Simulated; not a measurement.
Cost and result up the ladder for Si₄C₅ (9 atoms). Charge 0, multiplicity 1. Geometry: PBE0-D4/def2-SVP.

```xyz
9

Si   -1.580   -0.479    1.825
Si    0.551    0.439    2.570
Si   -2.223   -0.511   -0.796
Si    0.305    0.575   -2.428
C    -0.474    0.187    0.439
C    -0.813    0.595   -0.885
C     1.660   -0.422   -0.203
C     1.749   -0.122   -1.414
C     0.824   -0.260    0.893
```

The program on 4 threads of Intel Xeon Platinum 8488C on a shared host. Times are rough, and most runs start from the orbitals of an earlier one. No level here is sound enough to serve as a yardstick. Binding counts from free atoms at the same level (Si triplet, C triplet; other spins of the atoms weren't run), without zero-point energy or a counterpoise term.

HSE06 is defined as in plane-wave codes, on full-range PBE exchange. Correlated methods freeze 25 core orbitals. The rows differ in basis, and correlated rows in double-zeta sets carry the largest basis error. Another isomer (singlet) lies 0.38 eV lower at PBE0-D4/def2-TZVP; other spin states weren't run for this one.

Run but left out: HF/def2-TZVP (restricted singlet, unstable in another Hartree–Fock run and untested here).

Correlated methods converge slowly with the basis, most of all in double-zeta sets.

```csv
level,functions,wall time
PBE-D4/def2-TZVP (with forces),303,5 s
r2SCAN-D4/def2-TZVP,303,7 s
HSE06-D4/def2-TZVP,303,7.5 s
PBE0-D4/def2-TZVP,303,10 s
CCSD(T)/def2-SVP,142,17 s
```

**Question.** Estimate what each level gives for the binding energy per atom (eV).

**Answer.** 
```csv
level,binding energy per atom (eV),remarks
PBE-D4/def2-TZVP (with forces),5.07,restricted SCF unstable in HF
r2SCAN-D4/def2-TZVP,4.79,restricted SCF unstable in HF
HSE06-D4/def2-TZVP,4.86,restricted SCF unstable in HF
PBE0-D4/def2-TZVP,4.85,restricted SCF unstable in HF
CCSD(T)/def2-SVP,4.41,"large T1 (0.023), restricted SCF unstable"
```
